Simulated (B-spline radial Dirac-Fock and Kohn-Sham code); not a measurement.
Method: relaxed Dirac-Fock hole states (ΔSCF) with Breit and QED corrections and a finite nucleus. Computed with a radial B-spline solver. Free atoms and ions in their tabulated ground configurations, energies from the vacuum level.

Question: Order these levels by binding energy, lowest first.
A. Ba⁵⁺ 3s
B. Es⁷⁺ 4f5/2
C. Ba⁺ 3s
D. Po⁶⁺ 4p1/2
E. Lr⁺ 4d3/2
F. Cs⁺ 3s

Answer: B (687.8 eV), D (939.2 eV), E (1208.7 eV), F (1232.3 eV), C (1310.4 eV), A (1362.1 eV).
